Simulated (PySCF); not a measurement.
**How good is the calculation?**

Atoms are numbered as in `[O:1]=[CH:2][c:3]1[cH:4][cH:5][s:6][cH:7]1` (H(Xn): hydrogen on atom n).

Published estimates (parent shift plus substituent increments) and measurements: δ 1H H(C7) 8.12; H(C4) 7.53; H(C5) 7.37 ppm (estimated from measurements, as parent shift plus tabulated substituent increment; solution, not stated per compound (mostly CDCl3 or CCl4); Pretsch, Buehlmann, Badertscher, Structure Determination of Organic Compounds, 4th ed. (2009)).

One computed conformer, non-relativistic, in vacuum. PBE0-D3(BJ)/def2-TZVP structure; NMR shieldings at B97-2/pcSseg-2/GIAO; PySCF 2.14.

Problem. How close does the calculation come?

Solution. 
Reference values: estimated from measurements, as parent shift plus tabulated substituent increment (solution, not stated per compound (mostly CDCl3 or CCl4); Pretsch, Buehlmann, Badertscher, Structure Determination of Organic Compounds, 4th ed. (2009)).
```json
{"atoms": "H(C7)", "quantity": "δ 1H", "reference": "8.12", "computed": "8.45", "computed, scaled": "8.07"}
{"atoms": "H(C4)", "quantity": "δ 1H", "reference": "7.53", "computed": "7.72", "computed, scaled": "7.38"}
{"atoms": "H(C5)", "quantity": "δ 1H", "reference": "7.37", "computed": "7.40", "computed, scaled": "7.09"}
```

Computed shifts are σ(ref) − σ with the named reference compound (TMS for H and C) calculated as an isolated molecule at the same level. The measured values may be among those fitted. Empirical linear scaling, fitted to shifts measured mostly in CDCl3 for H and C (δ vs TMS): 1H (scatter 0.14 ppm rms, 0.16 ppm with the 4 outliers that the fit left out). Occasional misses reach two or three times the rms, and more in compound classes unlike the fitted ones.

Problem. How far are the unscaled 1H shifts from the references?

Solution. Mean signed difference +0.18 ppm, mean absolute 0.18 ppm over 3 comparisons; the largest is +0.33 ppm at H(C7) (hydrogen on an aromatic CH next to the ring sulfur).

The B97-2/pcSseg-2 NMR shielding run behind this (11 atoms in its input) needed 66 s of wall time on one thread of AMD EPYC 7R43, with a peak memory of 1.2 GiB. The host was shared with other jobs.
